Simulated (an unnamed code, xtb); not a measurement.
# C4H9Ag: which of two isomers lies lower

Structure X: `CC(C)[CH2][Ag]`, a singlet. Structure Y: `CCC[CH2][Ag]`, a singlet. Both are isolated molecules in the gas phase, relaxed with PBE0-D3(BJ)/def2-SVP; the shapes shown needn't be the lowest conformers.

X (Å):

```json
{"atom": "C", "x (Å)": "-1.5090", "y (Å)": "0.1999", "z (Å)": "-1.6409"}
{"atom": "C", "x (Å)": "-0.9703", "y (Å)": "0.7437", "z (Å)": "-0.3240"}
{"atom": "C", "x (Å)": "-1.0228", "y (Å)": "-0.3148", "z (Å)": "0.7700"}
{"atom": "C", "x (Å)": "0.4065", "y (Å)": "1.3646", "z (Å)": "-0.4691"}
{"atom": "Ag", "x (Å)": "1.8989", "y (Å)": "-0.0090", "z (Å)": "-1.0643"}
{"atom": "H", "x (Å)": "-0.8884", "y (Å)": "-0.6461", "z (Å)": "-1.9863"}
{"atom": "H", "x (Å)": "-2.5451", "y (Å)": "-0.1595", "z (Å)": "-1.5372"}
{"atom": "H", "x (Å)": "-1.4924", "y (Å)": "0.9666", "z (Å)": "-2.4311"}
{"atom": "H", "x (Å)": "-1.6503", "y (Å)": "1.5653", "z (Å)": "-0.0115"}
{"atom": "H", "x (Å)": "-0.3872", "y (Å)": "-1.1762", "z (Å)": "0.4977"}
{"atom": "H", "x (Å)": "-2.0483", "y (Å)": "-0.6857", "z (Å)": "0.9260"}
{"atom": "H", "x (Å)": "-0.6537", "y (Å)": "0.0783", "z (Å)": "1.7300"}
{"atom": "H", "x (Å)": "0.7728", "y (Å)": "1.7872", "z (Å)": "0.4794"}
{"atom": "H", "x (Å)": "0.4265", "y (Å)": "2.1542", "z (Å)": "-1.2363"}
```

Y (Å):

```yaml
atoms:
  - { symbol: C, position_ang: [-0.8790, -1.2773, 1.1843] }
  - { symbol: C, position_ang: [-0.2642, -0.2940, 0.2015] }
  - { symbol: C, position_ang: [-0.8923, 1.0922, 0.2484] }
  - { symbol: C, position_ang: [-0.2527, 2.1193, -0.6628] }
  - { symbol: Ag, position_ang: [-0.2304, 1.5767, -2.7025] }
  - { symbol: H, position_ang: [-1.9581, -1.4044, 0.9992] }
  - { symbol: H, position_ang: [-0.4110, -2.2710, 1.1125] }
  - { symbol: H, position_ang: [-0.7642, -0.9310, 2.2241] }
  - { symbol: H, position_ang: [-0.3542, -0.6847, -0.8296] }
  - { symbol: H, position_ang: [0.8207, -0.2049, 0.3894] }
  - { symbol: H, position_ang: [-0.8302, 1.4614, 1.2936] }
  - { symbol: H, position_ang: [-1.9719, 1.0075, 0.0334] }
  - { symbol: H, position_ang: [-0.7756, 3.0868, -0.6332] }
  - { symbol: H, position_ang: [0.8068, 2.2894, -0.4123] }
```

Problem. Estimate which is lower in electronic energy at CCSD(T)/def2-SVP + ΔMP2/def2-TZVPP, and by roughly how much.

Solution. The CCSD(T)/def2-SVP + ΔMP2/def2-TZVPP calculation puts structure X lower, by 12.7 kJ/mol.

How the difference moves with the method:

```csv
level,geometry,E(Y) − E(X) (kJ/mol),departure from the last row (kJ/mol),"job, with rough time for the two"
GFN2-xTB,GFN2-xTB,+12.0,−0.7,optimisation
HF/STO-3G,GFN2-xTB,−2.3,−14.9,"single point, 3.7 s"
r2SCAN-D4/def2-SVP,GFN2-xTB,+9.7,−3.0,"single point, 8.7 s"
PBE0-D3(BJ)/def2-SVP,PBE0-D3(BJ)/def2-SVP,+8.7,−4.0,"optimisation, 1.8 min"
HF/def2-SVP,PBE0-D3(BJ)/def2-SVP,+3.0,−9.7,part of the CCSD(T) run
MP2/def2-SVP,PBE0-D3(BJ)/def2-SVP,+13.9,+1.3,part of the CCSD(T) run
CCSD(T)/def2-SVP,PBE0-D3(BJ)/def2-SVP,+11.6,−1.0,single point
CCSD(T)/def2-SVP + ΔMP2/def2-TZVPP,PBE0-D3(BJ)/def2-SVP,+12.7,,"single point, 3.6 min"
```

As drawn, both hold the same kinds of bond in the same numbers. Structure X has 2 methyl groups, Y 1.

HF/STO-3G puts the two in the other order. The largest departure from CCSD(T)/def2-SVP + ΔMP2/def2-TZVPP is that of HF/STO-3G, 14.9 kJ/mol. The last row adds to CCSD(T) the change of the MP2 difference between the two basis sets, here +1.0 kJ/mol.

With harmonic frequencies from PBE0-D3(BJ)/def2-SVP (ideal gas, rigid rotor, one conformer each, 298.15 K, 1 atm): on the last row, ΔE + ΔZPE = +14.2, ΔH = +14.3, ΔG = +12.6 kJ/mol.

The correlated steps freeze 4 core orbitals; the last core shell of Ag is correlated, in a basis made for valence electrons. Atoms past krypton carry core potentials in the def2 sets, other sets are all-electron and non-relativistic, and no spin–orbit term is included. Mirror images aren't counted in ΔG. Codes used: unnamed code, xtb 6.7.1; the last row on 2 threads of Intel(R) Xeon(R) Processor @ 2.50GHz (Skylake/Cascade Lake) on a shared host.

Wall time of the runs with 14 atoms in the input: unnamed code (12 runs), 1.7 s to 12 min each. They ran on 2 threads of Intel Xeon at 2.5 GHz (Skylake/Cascade Lake). The machines were shared with other jobs. The unnamed code was a development build.
